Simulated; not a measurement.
Results of a calculation; reference values are marked as such.
Lv, 116 electrons, occupied as [Rn] 5f14 6d10 7s1.75 7p4 7d0.25 (fractional occupations, a model configuration). Code: a radial shooting solver on a logarithmic mesh with Libxc functionals. Model: Dirac Kohn-Sham, B86b exchange with PBE correlation, spin-unpolarised, spherical densities, finite nucleus; open shells fill j = l - 1/2 first; Fermi nuclear charge, rms radius 6.12 fm (estimated from 0.836 A^(1/3) + 0.57 fm).

Normalised radial functions P(r) = r R(r) (large component), r in bohr:

```
   r/bohr * 6p3/2, o 6d3/2, + 7s1/2 (the largest magnitude, 1.16, reaches the edge; | marks zero, & curves that meet)
0.0005249                             &+
0.0007646                             & +
 0.001114                             & +
 0.001622                             & +
 0.002381                             & +
 0.003468                             o*+
 0.005051                             o*+
 0.007356                             o+*
   0.0108                            +o   *
  0.01573                           + |o   *
  0.02291                          +  | o   *
  0.03337                           + |   &
   0.0486                            *| +   o
  0.07135                      *      |   + o
   0.1039                       *     |&
   0.1513                      o +    |     *
   0.2204                      o    + |         *
   0.3236                      *      |     o+
   0.4713               *             +           o
   0.6865                  +      o   |         *
   0.9998        o                    +                          *
    1.468        o                    |                *+
    2.138                   o         |    *            +
    3.114                          o  |*      +
    4.535                             & +
    6.658                             &
    9.697                             &
    14.12                             &
    20.57                             &
     30.2                             &
    43.98                             &
    64.06                             &
```

6p3/2: eigenvalue -82.309 eV, 4 radial nodes at r = 0.0464, 0.129, 0.284, 0.602 bohr, <r> = 1.11 bohr, 90 % of the charge inside 1.57 bohr. 6d3/2: eigenvalue -29.936 eV, 3 radial nodes at r = 0.109, 0.278, 0.641 bohr, <r> = 1.36 bohr, 90 % of the charge inside 1.99 bohr. 7s1/2: eigenvalue -21.875 eV, 6 radial nodes at r = 0.00923, 0.0415, 0.109, 0.235, 0.473, 0.990 bohr, <r> = 1.97 bohr, 90 % of the charge inside 2.83 bohr.

The calculation behind this took 0.66 s (wall time) on one thread (processor not recorded).
